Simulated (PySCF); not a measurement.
CH3F3HfO3

CH3F3HfO3 is a molecule, neutral, singlet. The structure, one conformer, was relaxed in the gas phase by PBE0-D3(BJ)/def2-SVP. No frequency run checks that it is a minimum.

SMILES: [OH][Hf]([OH])([OH])[C](F)(F)F

```xyz
11

O     1.239   -1.481    0.983
Hf    0.057   -0.597   -0.242
O    -1.737   -1.277   -0.257
O     0.805   -0.287   -1.980
C    -0.155    1.521    0.634
F     1.029    2.174    0.715
F    -0.668    1.520    1.888
F    -0.970    2.314   -0.102
H     1.843   -1.976    1.531
H    -2.582   -1.719   -0.302
H     1.173   -0.219   -2.858
```
Atoms count from 1 in this order.

Shieldings: GIAO PBE0/pcSseg-1, def2-SVP on Hf; none for Hf. Shifts are against computed references at the same level: C TMS (σ 184.4 ppm), H TMS (σ 31.27 ppm). Core levels by delta-SCF with SCAN, pcX-2 on the ionised atom and pcseg-1 elsewhere (x2c-SVPall past Kr), spin-free X2C; from the vacuum level, for chosen atoms.

(1) Give the shieldings and core levels atom by atom.

(2) By CAM-B3LYP/def2-SVPD (TDDFT singlets, Tamm-Dancoff triplets, ionisation by delta-SCF), where does absorption start, and what does vertical ionisation take?

Answers

(1) 
```json
{"atoms": "O1 O3 O4", "bonded to": "1 Hf + 1 H", "σ (ppm)": "152.9", "δ (ppm)": "-", "core level (eV)": "1s 538.23"}
{"atoms": "C5", "bonded to": "3 F + 1 Hf", "σ (ppm)": "43.2", "δ (ppm)": "141.2", "core level (eV)": "1s 296.06"}
{"atoms": "F6", "bonded to": "1 C", "σ (ppm)": "241.3", "δ (ppm)": "-", "core level (eV)": "1s 692.76"}
{"atoms": "F7 F8", "bonded to": "1 C", "σ (ppm)": "241.5", "δ (ppm)": "-", "core level (eV)": "1s 692.76"}
{"atoms": "H9 H11", "bonded to": "1 O", "σ (ppm)": "28.58", "δ (ppm)": "2.69", "core level (eV)": "-"}
{"atoms": "H10", "bonded to": "1 O", "σ (ppm)": "28.53", "δ (ppm)": "2.74", "core level (eV)": "-"}
```

Values are those of this one static structure; atoms that internal rotation interchanges would show their mean in an NMR spectrum.

(2) The lowest singlet lies at 6.39 eV (f 0.009), the lowest triplet at 5.72 eV; vertical ionisation takes 10.52 eV.

Shieldings and excitations lack spin-orbit coupling, which matters at and next to atoms heavier than Zn. Atoms past Kr carry effective core potentials, except in core-level runs.

Cost: 3 timed runs behind this (inputs of 11 atoms) took 17 to 66 s of wall time each, on one thread of Arm Neoverse V2. Among them: PBE0/pcSseg-1 Hf:def2-SVP NMR shielding, 17 s; TDDFT CAM-B3LYP/def2-SVPD, 66 s. This isn't a like-for-like benchmark. The hosts were shared with other jobs, which can slow a run.
